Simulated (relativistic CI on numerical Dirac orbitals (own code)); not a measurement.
## Level scheme of Fm⁷¹⁺

Computed by Dirac-Coulomb-Breit CI, orbitals from a KLI potential per configuration, model QED (radiative potential, 1s self-energy scaled to tabulated hydrogen-like ionisation energies), unscaled Slater integrals (own radial code, finite nucleus).

Configuration list (outside the closed core [Ar]): 3d10 4s, 3d10 4p, 3d10 4d, 3d10 4f, 3d10 5s, 3d10 5p, 3d10 5d, 3d10 5f, 3d10 5g, 3d9 4p2, 3d9 4s2, 3d8 4s 4p2, 3d10 6s, 3d9 4p 4d, 3d10 6p, 3d10 6d, 3d9 4s 4p, 3d9 4p 4f, 3d8 4s 4d2, 3d10 6f, 3d9 4d2, 3d8 4s 4f2, 3d9 4d 4f, 3d10 7s, 3d9 4s 4d, 3d9 4f2, 3d9 4s 4f, 3d10 8s, 3d8 4s2 4p, 3d9 4s 5s, 3d8 4s2 4d, 3d9 4s 5p, 3d8 4s2 4f, 3d8 4s 4p 4d, 3d9 4s 5d, 3d9 4s 5f. Levels of other configurations are missing.

The lowest level is 3d10 4s 2S_1/2, with 100 % of that term; Hund's rules for 3d10 4s give 2S with J = 1/2, in agreement.

```
No.  Configuration  Term    J   E (eV)    %  Next component (%)  Landé g  Lifetime (s)
  1        3d10 4s    2S  1/2     0.00  100                        1.986              
  2        3d10 4p   2P°  1/2   173.30  100                        0.649      9.22e-12
  3        3d10 4p   2P°  3/2   683.95  100                        1.322      1.39e-13
  4        3d10 4d    2D  3/2   924.80  100                        0.788      1.11e-13
  5        3d10 4d    2D  5/2  1025.47  100                        1.190      8.84e-13
  6        3d10 4f   2F°  5/2  1274.61  100                        0.847      1.17e-12
  7        3d10 4f   2F°  7/2  1305.85  100                        1.133      2.16e-12
  8        3d10 5s    2S  1/2  2332.49  100                        1.992      1.64e-14
  9        3d10 5p   2P°  1/2  2416.50  100                        0.656      1.79e-14
 10        3d10 5p   2P°  3/2  2660.15  100                        1.327      4.42e-14
 11        3d10 5d    2D  3/2  2776.82  100                        0.792      3.42e-14
 12        3d10 5d    2D  5/2  2826.46  100                        1.194      2.51e-14
 13        3d10 5f   2F°  5/2  2938.40  100                        0.851      1.41e-14
 14        3d10 5f   2F°  7/2  2955.70  100                        1.137      1.40e-14
 15        3d10 5g    2G  7/2  3017.45  100                        0.883      7.97e-15
 16        3d10 5g    2G  9/2  3025.31  100                        1.106      8.10e-15
 17        3d9 4s2    2D  5/2  3197.98  100                        1.178      2.04e-11
 18      3d9 4s 4p   4D°  5/2  3347.70   29              28 4P°    1.252      6.40e-11
 19      3d9 4s 4p   2F°  7/2  3360.00   42              35 4F°    1.221      2.09e-11
 20      3d9 4s 4p   2F°  5/2  3361.10   38              27 2D°    1.126      1.15e-11
 21      3d9 4s 4p   2P°  3/2  3362.55   38              31 2D°    1.123      8.53e-12
 22        3d9 4s2    2D  3/2  3476.87  100                        0.775      6.53e-12
 23        3d10 6s    2S  1/2  3504.17  100                        1.996      1.87e-14
 24        3d9 4p2    2D  5/2  3540.19   37               18 4D    1.179      3.83e-12
 25        3d10 6p   2P°  1/2  3551.07  100                        0.659      1.97e-14
 26      3d9 4s 4p   4F°  3/2  3626.96   64              17 2D°    0.613      1.48e-13
 27      3d9 4s 4p   2F°  5/2  3639.14   40              35 4F°    0.996      1.01e-11
 28      3d9 4s 4p   2P°  3/2  3642.42   29              26 2D°    1.087      2.70e-14
 29      3d9 4s 4p   4D°  1/2  3643.86   52              41 2P°    0.412      2.31e-14
 30        3d10 6p   2P°  3/2  3686.23  100                        1.329      4.41e-14
```

Energies count from the lowest computed level; ° marks odd parity; lifetimes are radiative, by E1, M1, E2, M2 decay to levels of this space only.

The mean weight of the leading LS term, summed over parents, in these 30 levels is 82 %, and that of the leading jj configuration (from the same eigenvectors) 100 %, so jj coupling describes them better and the LS labels are nominal.

At this charge energies of transitions that change n are usually good to better than 1 %, and those within a shell (Δn = 0) to a few per cent.

LS names give the leading component of a level, which can be under half, so a name can repeat, a term be missing and a line seem to break the LS rules.

The run behind this took 3.9 s on one thread (processor not recorded).
